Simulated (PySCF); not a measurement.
## Finite-field polarisability of Si²⁺ (silicon, charge +2)

[Ne] 3s2, closed-shell 1S. Computed with PySCF 2.14 in aug-cc-pV(Q+d)Z with one added diffuse shell each of s, p, d, f, g type (8s7p6d4f3g, 114 functions), with no relativity, point nucleus. Frozen: [Ne]. Energy changes in a uniform field (μhartree):

| axis | F (au) | HF | MP2 | CCSD | CCSD(T) |
| --- | --- | --- | --- | --- | --- |
| x | 0.004 | -100.688 | -98.133 | -96.680 | -96.680 |
| x | 0.008 | -402.768 | -392.550 | -386.741 | -386.741 |

Task: Derive α along x at CCSD(T) from the two fields.

Result: With ΔE = −αF²/2 − γF⁴/24, α = −(16 ΔE(F) − ΔE(2F))/(6F²) = 12.08 bohr³.

Task: And the mean polarisability at each level?

Result: HF 12.59, MP2 12.27, CCSD 12.08, CCSD(T) 12.08 bohr³.

The same two fields give the second hyperpolarisability, to two digits from the fit; its basis error is larger: HF 120, MP2 140, CCSD 160, CCSD(T) 160 au.
